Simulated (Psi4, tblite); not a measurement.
Dimer C4H12Si ··· H2O (SMILES C[Si](C)(C)C and O), singlet at R = 3.98 Å between the centres of mass, closest contact 2.27 Å (a higher rigid-body minimum at GFN2-xTB). Geometry in Å and degrees:

```
Si
C 1 1.8893
H 2 1.1027 1 111.17
H 2 1.1027 3 107.72 1 -122.03
H 2 1.1027 3 107.72 4 -115.94
C 1 1.8893 2 109.46 3 -59.99
H 6 1.1027 1 111.18 2 179.69
H 6 1.1027 7 107.72 1 122.03
H 6 1.1027 7 107.72 8 115.94
C 1 1.8893 2 109.48 3 60.01
H 10 1.1027 1 111.18 2 -59.79
H 10 1.1027 11 107.72 1 -122.03
H 10 1.1027 11 107.72 12 -115.94
C 1 1.8893 2 109.47 3 -179.99
H 14 1.1027 1 111.18 2 59.91
H 14 1.1027 15 107.72 1 122.03
H 14 1.1027 15 107.72 16 115.93
H 12 2.2731 10 128.16 11 122.66
O 18 0.9627 12 158.63 10 -157.59
H 19 0.9627 18 105.25 12 166.03
```

Computed with: GFN2-xTB (tblite); SAPT0/jun-cc-pVDZ, frozen core (Psi4); B3LYP/def2-TZVP, counterpoise-corrected (Psi4); B3LYP-D3(BJ)/def2-TZVP, counterpoise-corrected (Psi4); PBE/def2-TZVP, counterpoise-corrected (Psi4); PBE-D3(BJ)/def2-TZVP, counterpoise-corrected (Psi4).

Q: What interaction energy does each level give?

A: 
```json
[
 {"method": "GFN2-xTB", "E_int / kJ/mol": "-7.11"},
 {"method": "PBE-D3(BJ)/def2-TZVP", "E_int / kJ/mol": "-4.93"},
 {"method": "B3LYP-D3(BJ)/def2-TZVP", "E_int / kJ/mol": "-3.29"},
 {"method": "PBE/def2-TZVP", "E_int / kJ/mol": "0.80"},
 {"method": "SAPT0/jun-cc-pVDZ", "E_int / kJ/mol": "2.70"},
 {"method": "B3LYP/def2-TZVP", "E_int / kJ/mol": "5.46"}
]
```
